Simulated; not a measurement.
Results of a calculation; reference values are marked as such.
Species: Fr+. Configuration: [Rn] (the NIST ground configuration). Code: a radial shooting solver on a logarithmic mesh with Libxc functionals. Model: Dirac Kohn-Sham, OLYP, spin-unpolarised, spherical densities, finite nucleus; Fermi nuclear charge, rms radius 5.6951 fm.

Unscreened Slater integrals over Kohn-Sham orbitals (cm^-1). Large and small components are both included.

| integral | value |
|---|---|
| F0(6p3/2,6p3/2) | 85571 |
| F2(6p3/2,6p3/2) | 46447 |
| F0(6p3/2,6p1/2) | 90700 |
| G2(6p3/2,6p1/2) | 47202 |
| F0(6p3/2,6s1/2) | 95629 |
| G1(6p3/2,6s1/2) | 56255 |
| F0(6p3/2,5d5/2) | 105790 |
| F2(6p3/2,5d5/2) | 32868 |
| G1(6p3/2,5d5/2) | 10196 |
| G3(6p3/2,5d5/2) | 9399.8 |
| F0(6p1/2,6p1/2) | 97230 |
| F0(6p1/2,6s1/2) | 103740 |
| G1(6p1/2,6s1/2) | 70148 |
| F0(6p1/2,5d5/2) | 118030 |
| G3(6p1/2,5d5/2) | 14746 |
| F0(6s1/2,6s1/2) | 112160 |
| F0(6s1/2,5d5/2) | 132410 |
| G2(6s1/2,5d5/2) | 25313 |
| F0(5d5/2,5d5/2) | 188760 |
| F2(5d5/2,5d5/2) | 99730 |
| F4(5d5/2,5d5/2) | 67424 |

Cost: the run behind this needed 0.17 s of wall time on one thread (processor not recorded).
